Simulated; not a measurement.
```yaml
crystal:
  periodic: [false, false, false]
  atoms:
    - {symbol: Nb, position_ang: [0.122818, 0.639055, 0.055173]}
    - {symbol: O, position_ang: [0.372749, 1.067142, 1.750964]}
    - {symbol: C, position_ang: [0.662513, 0.790553, 3.412910]}
    - {symbol: C, position_ang: [-0.041555, -0.521337, 3.896001]}
    - {symbol: H, position_ang: [1.656077, 0.495492, 3.435558]}
    - {symbol: H, position_ang: [0.369948, 1.956482, 3.793350]}
    - {symbol: H, position_ang: [-0.160977, -0.606030, 5.256197]}
    - {symbol: H, position_ang: [-1.059863, -0.309803, 3.700662]}
    - {symbol: H, position_ang: [0.143416, -1.179589, 3.523834]}
    - {symbol: O, position_ang: [-0.599477, -0.587308, -1.336429]}
    - {symbol: C, position_ang: [-0.080052, -1.322612, -2.212875]}
    - {symbol: C, position_ang: [0.558929, -0.936855, -3.916179]}
    - {symbol: H, position_ang: [0.722387, -2.055125, -1.985011]}
    - {symbol: H, position_ang: [-0.867133, -1.990046, -2.701831]}
    - {symbol: H, position_ang: [0.984841, -1.638644, -4.463178]}
    - {symbol: H, position_ang: [-0.118079, -0.295962, -4.266269]}
    - {symbol: H, position_ang: [1.616137, -0.237696, -3.783810]}
    - {symbol: O, position_ang: [1.155848, -0.761129, 0.155047]}
    - {symbol: C, position_ang: [2.568780, -1.361425, 1.436790]}
    - {symbol: C, position_ang: [3.322421, -0.285635, 0.838456]}
    - {symbol: H, position_ang: [2.194631, -1.282237, 2.129199]}
    - {symbol: H, position_ang: [2.844431, -2.021854, 0.682534]}
    - {symbol: H, position_ang: [4.528606, -0.214395, 1.631022]}
    - {symbol: H, position_ang: [3.659147, -0.307163, -0.347081]}
    - {symbol: H, position_ang: [3.038085, 0.843183, 1.289936]}
    - {symbol: O, position_ang: [0.116690, 2.321910, -0.485750]}
    - {symbol: C, position_ang: [0.202254, 2.906459, -1.777885]}
    - {symbol: C, position_ang: [-0.976219, 3.533122, -1.863382]}
    - {symbol: H, position_ang: [0.767077, 3.499329, -2.151122]}
    - {symbol: H, position_ang: [-0.128530, 2.000950, -2.561309]}
    - {symbol: H, position_ang: [-1.730958, 3.742451, -2.523136]}
    - {symbol: H, position_ang: [-2.231880, 2.734357, -1.867277]}
    - {symbol: H, position_ang: [-1.335316, 4.125028, -0.895052]}
    - {symbol: O, position_ang: [-1.838485, -0.139306, 0.741290]}
    - {symbol: C, position_ang: [-3.051409, -0.770014, -0.107379]}
    - {symbol: C, position_ang: [-2.619900, -2.101602, 0.273290]}
    - {symbol: H, position_ang: [-3.829674, -0.317058, 0.256555]}
    - {symbol: H, position_ang: [-2.845309, -0.545062, -1.131379]}
    - {symbol: H, position_ang: [-3.393567, -3.073065, -0.067382]}
    - {symbol: H, position_ang: [-1.760739, -2.633637, 0.209766]}
    - {symbol: H, position_ang: [-2.715723, -2.460071, 1.525200]}
basis:
  gaussian: {orbitals: STO-3G}
hamiltonian: {xc: {name: r2SCANh}}
scf: {omitted_lower_state_checks: [starts]}
output: {forces: true}
```

```sh
$ dft run in.yaml --threads 2 --pin off --events-out ev --progress --plain --max-ram 32768MiB --backend cuda --devices 0, --max-vram 18GiB
```

Output, abridged:

```
Functional definition: r2SCANh
1799 factors; integrals over basis functions are off by at most 1.5e-4 eV
mean field evaluation 1: about -121870.9323 eV, gradient 4.6e1 eV
mean field evaluation 2: about -121733.6009 eV, gradient 1.7e2 eV
mean field evaluation 4: about -121877.7324 eV, gradient 1.3e1 eV
mean field evaluation 8: about -121878.2744 eV, gradient 6.9e-1 eV
mean field evaluation 16: about -121877.9160 eV, gradient 7.0e-3 eV
mean field -121877.91600588 eV, -4478.9308013977 hartree, gradient 7.5e-5 eV, S^2 0.000000; 0 other end points of the search recorded, 0 dependent functions left out
reference -121877.91601840 eV, -4478.9308018577 hartree; 83, 83 occupied and 44, 44 virtual orbitals, 1799 factors
Total energy: -121877.91601840 eV, -4478.9308018577 hartree
Atom 0 force    -8.652938    -5.548268     2.790237 eV/Å
Atom 1 force     0.835003    -0.378086     6.485555 eV/Å
Atom 2 force    -3.864280     3.099899    -3.750752 eV/Å
Atom 3 force   -10.316110    30.504605    21.489165 eV/Å
Atom 4 force     3.790737     0.618441     0.014194 eV/Å
Atom 5 force     0.991619    -4.523025    -0.453220 eV/Å
Atom 6 force     1.411738     0.144189    -5.809204 eV/Å
Atom 7 force    -1.982931    -0.210665    -0.526732 eV/Å
Atom 8 force     9.192849   -28.543970   -15.654382 eV/Å
Atom 9 force    -2.177839     6.780185     4.063382 eV/Å
Atom 10 force     2.987832    -7.801077   -10.798763 eV/Å
Atom 11 force     5.478575     6.026041     9.772473 eV/Å
Atom 12 force     0.327091     0.247901     1.213066 eV/Å
Atom 13 force     0.080585     0.128835     0.872949 eV/Å
Atom 14 force     0.865608    -5.232687    -3.261064 eV/Å
Atom 15 force    -3.596041     2.725003    -2.968096 eV/Å
Atom 16 force    -3.839180    -1.885337    -0.078383 eV/Å
Atom 17 force     5.424376    -4.744588     2.269812 eV/Å
Atom 18 force    10.569517     0.691201   -31.951298 eV/Å
Atom 19 force     7.768336     7.727971     3.535763 eV/Å
Atom 20 force   -14.256463     1.810998    27.321392 eV/Å
Atom 21 force    -0.478627    -4.283490     0.308051 eV/Å
Atom 22 force    -3.685681    -0.768489    -3.388701 eV/Å
Atom 23 force    -1.337667    -0.129451     3.996704 eV/Å
Atom 24 force     0.113870    -3.387236    -2.338344 eV/Å
Atom 25 force     3.052978     3.601754    -0.850208 eV/Å
Atom 26 force    -6.970372   -16.075528     0.831652 eV/Å
Atom 27 force   -16.388770     4.305759     5.625888 eV/Å
Atom 28 force    11.623152     8.455864    -4.713625 eV/Å
Atom 29 force     2.942166     2.148987     1.426793 eV/Å
Atom 30 force     0.421601     3.143621    -4.889265 eV/Å
Atom 31 force     4.274820     0.141515     1.838477 eV/Å
Atom 32 force     1.641545    -0.947132    -2.436515 eV/Å
Atom 33 force     1.357988     2.501603    -0.692669 eV/Å
Atom 34 force    11.191734     0.206968    -0.778310 eV/Å
Atom 35 force    -8.603001    -9.475245     6.117260 eV/Å
Atom 36 force    -6.514815     2.610737     2.796032 eV/Å
Atom 37 force    -0.213800     0.188667    -1.590079 eV/Å
Atom 38 force     2.019732     3.545187     0.377097 eV/Å
Atom 39 force     4.851799    -0.152840    -2.254615 eV/Å
Atom 40 force    -0.336738     2.731184    -3.961717 eV/Å
Dipole moment:     0.664990     0.388062     0.584053 e Å
Checks for a lower state left out: starts
```

Run time 14 s (2 threads of AMD EPYC 7R13 on a shared host and a share (18 GiB) of an NVIDIA H100 80GB HBM3), peak host memory 1 GiB.
